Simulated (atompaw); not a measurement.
Cutoff test, nitrogen, PAW (atompaw)

* Element: nitrogen (N)
* Generator: atompaw 4.2.0.5
* Type: PAW
* Functional: PBE
* Relativity: non-relativistic
* Frozen core: [He]
* Valence charge: 5
* Reference configuration: 2s2 2p3
* Partial waves: 2s (bound): rc 2.05 bohr; 2s channel at 0.55 Ry: rc 1.25 bohr; 2p (bound): rc 2.05 bohr; 2p channel at 2.3 Ry: rc 2.05 bohr; 3d channel at 0.4 Ry: rc 1.70 bohr
* Local potential: bessel scheme, radius 1.60 bohr
* Core correction: smooth core density matched at 2.00 bohr
* Augmentation charge: besselshape compensation charge, radius 1.80 bohr; PAW radius 2.05 bohr; waves and projectors: custom rrkj gramschmidtortho

The pseudo-atom Hamiltonian at the reference potential is diagonalised in spherical Bessel functions j_l(qr) that vanish at 20 bohr, with q² up to the cutoff. All-electron valence levels (Ry): 2s -1.3640, 2p -0.5215.

Question: How do the lowest levels (Ry) of each channel move with the cutoff, and are there ghosts?

Answer:

```tsv
cutoff (Ry)	s #1	s #2	p #1	d #1	d #2	f #1	Σ f·Δε (mRy)
8	-1.3558	-0.0131	-0.3626	0.0766	0.1802	0.1191	492.8
10	-1.3619	-0.0135	-0.4612	0.0766	0.1801	0.1191	184.7
12	-1.3636	-0.0137	-0.5027	0.0766	0.1801	0.1191	57.0
15	-1.3639	-0.0138	-0.5193	0.0766	0.1801	0.1191	6.6
18	-1.3639	-0.0138	-0.5211	0.0766	0.1801	0.1191	1.4
21	-1.3639	-0.0138	-0.5213	0.0766	0.1801	0.1191	0.7
25	-1.3639	-0.0138	-0.5213	0.0766	0.1801	0.1191	0.5
30	-1.3640	-0.0138	-0.5214	0.0766	0.1801	0.1191	0.2
400	-1.3640	-0.0138	-0.5215	0.0766	0.1801	0.1191	0.0
```

Result: no extra level below or beside the all-electron valence levels (s, p, d, f tested); 10 mRy is reached at 15 Ry and 1 mRy at 21 Ry.

Timing: the atompaw run behind this took 0.28 s on one thread (processor not recorded).
